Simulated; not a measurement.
Basis sets compared for InMe2Br (C2H6BrIn). Charge 0, multiplicity 1. Geometry r2SCAN-D4/def2-SVP. The program on 4 threads of Arm Neoverse V2 on a shared host; times are rough, and most runs start from earlier orbitals.

Cartesian coordinates in Å:
```
In 0.420 -0.110 -0.139
C 0.402 1.798 0.861
H 0.105 1.665 1.912
H -0.318 2.474 0.376
H 1.408 2.237 0.819
C -1.007 -1.639 -0.660
H -0.478 -2.483 -1.123
H -1.743 -1.234 -1.371
H -1.541 -1.983 0.239
Br 2.754 -0.724 -0.914
```

In the def2 sets In takes a core potential; there is no spin–orbit coupling.

Binding counts from free atoms (In doublet, C triplet, H doublet, Br doublet) in the same basis, without a counterpoise term.

| level | functions | energy (Eh) | HOMO (eV) | LUMO (eV) | binding per atom (eV) | wall time |
| --- | --- | --- | --- | --- | --- | --- |
| PBE-D4/def2-SVP | 116 | -2843.2879 | -5.98 | -1.90 | 3.47 | 0.95 s |
| PBE0-D4/def2-SVP | 116 | -2843.3977 | -7.23 | -1.22 | 3.44 | 1.6 s |

(1) Estimate the rows for PBE-D4/def2-TZVP, PBE0-D4/def2-TZVP.

## Answers

(1) 
```tsv
level	functions	energy (Eh)	HOMO (eV)	LUMO (eV)	binding per atom (eV)	wall time
PBE-D4/def2-TZVP	196	-2843.7026	-6.16	-2.01	3.47	1.9 s
PBE0-D4/def2-TZVP	196	-2843.8073	-7.35	-1.30	3.44	3.7 s
```
